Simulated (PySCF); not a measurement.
# Structure revision by computed shifts

A compound C₄H₁₇N₃Si₃ gives the data below (simulated from a calculation) and was assigned the structure `CC(C)(C)N1[SiH2]N[SiH2]N[SiH2]1`.

13C{1H} NMR (computed): δ 18.9 (CH), 16.6 (CH3), 16.6 (CH3), -1.4 (CH3).

1H NMR (400 MHz, computed): δ 5.24 (m, 1H), 5.11 (m, 1H), 5.09 (m, 1H), 4.97 (m, 1H), 1.10 (d, 3H), 0.96 (d, 3H), 0.43 (br s, 1H), 0.31 (br s, 1H), 0.29 (m, 1H), 0.13 (d, 3H), 0.04 (br s, 1H).

PySCF calculation with CAM-B3LYP/pcSseg-1 with gauge-including orbitals and PBE0-D3(BJ)/def2-SVP geometry; one conformer, non-relativistic Hamiltonian, equivalent nuclei averaged, gas phase.

References, each an isolated molecule treated in the same way: 1H (σ = 31.33 ppm) and 13C (σ = 182.45 ppm) against TMS.

Q: Compare with the shifts computed for the proposed structure, pairing carbons in order of shift.

A: Numbering as in the mapped SMILES `[CH3:1][C:2]([CH3:3])([CH3:4])[N:5]1[SiH2:6][NH:7][SiH2:8][NH:9][SiH2:10]1` (H(Xn): hydrogen on atom n).

```
atom  computed for proposal  given list  difference
  C2                   52.4        18.9       +33.5
  C1                   32.6        16.6       +16.0
  C3                   32.6        16.6       +16.0
  C4                   32.6        -1.4       +34.0
```

The rms difference is 26.4 ppm and the largest +34.0 ppm at C4 (methyl carbon). The proposal also would give 2 carbon signals, not 4. The carbon types in order of shift don't match either: C, CH3, CH3, CH3 for the proposal against CH, CH3, CH3, CH3 in the data. The proposal doesn't fit.

Q: Which isomer fits?

A: SMILES CC(C)[Si@@H]1N[SiH2]N[Si@@H](C)N1.

1. Carbon types of the structure: 1 × CH, 3 × CH3, leaving 7 H on heteroatoms.
2. δC 16.6, 16.6: methyl carbon; a saturated carbon with 1 carbon neighbour and no heteroatom attached.
3. δC -1.4: methyl carbon bonded to Si; an electropositive neighbour leaves it electron-rich and shielded.
4. δH 0.43, 0.31, 0.04: hydrogen on a nitrogen bonded to 2 Si, in a 6-membered ring; exchangeable, gas-phase position.
5. δH 0.13: hydrogen on a methyl carbon bonded to Si; an electropositive neighbour shields it, as in TMS itself.

This is the structure that produced the data.

OH/NH shifts are gas-phase values; hydrogen bonding in solution moves them, usually downfield. Shifts are as computed, not scaled to solution data. Of 1211 compounds with measured shifts, 218 miss one by over three times the rms of a fit or turn the order of signals round; such compounds aren't used in these exercises. Multiplicities follow the n + 1 count of equivalent neighbours, as no J values were calculated; m marks all less simple cases, F and P coupling included.

Cost: of two timed runs behind this (CAM-B3LYP/pcSseg-1 NMR shielding; inputs of 27 atoms), the shorter took 4.8 min of wall time and the longer 5.3 min, on one thread of Intel Xeon at 2.5 GHz. The hosts were shared, so the times are rough.
